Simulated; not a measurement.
All-electron atom: the actinium ion Ac2+ in [Rn] 6d0.5 7s0.5 (fractional occupations, a model configuration). All-electron calculation, scalar-relativistic Kohn-Sham, PBE, spin-polarised, spherical densities, finite nucleus; open shells are filled with parallel spins first (spin-orbit coupling, left out, can overturn this in heavy ions); Fermi nuclear charge, rms radius 5.6697 fm. Program: a radial shooting solver on a logarithmic mesh with Libxc functionals.

Radial electron density D(r) = 4 pi r^2 rho(r):

r (bohr)   D(r) (e/bohr)  spin D(r)
0.0007726          13.04   0.000189
0.001064           20.18   0.000289
0.001453           30.26   0.000426
0.002002           44.61   0.000610
0.002735           62.80   0.000824
0.003766           84.78    0.00103
0.005145           106.3    0.00114
0.007029           122.4    0.00102
0.009679           127.1   0.000531
0.01322            119.6  -0.000182
0.01821            112.1  -0.000573
0.02488            124.9   0.000244
0.03426            158.4    0.00239
0.0468             172.4    0.00438
0.06394            147.6    0.00632
0.08806            140.4     0.0102
0.1203             165.1    0.00802
0.1657             131.4  -0.000297
0.2263             98.85     0.0151
0.3117             116.9     0.0180
0.4258             77.75    0.00358
0.5817             39.96     0.0367
0.8011             31.27     0.0395
1.094              16.68     0.0354
1.507              8.885     0.0566
2.059              5.049      0.197
2.836              1.636      0.373
3.874             0.4035      0.276
5.292            0.08167     0.0781
7.288           0.006115    0.00610

D(r) has 4 maxima, at r = 0.00915, 0.0443, 0.123, 0.309 bohr, and minima at 0.0182, 0.0787, 0.219 bohr, inside which lie 1.85, 10.92, 30.01 electrons.

Timing: the calculation behind this took 0.37 s on one thread (processor not recorded).
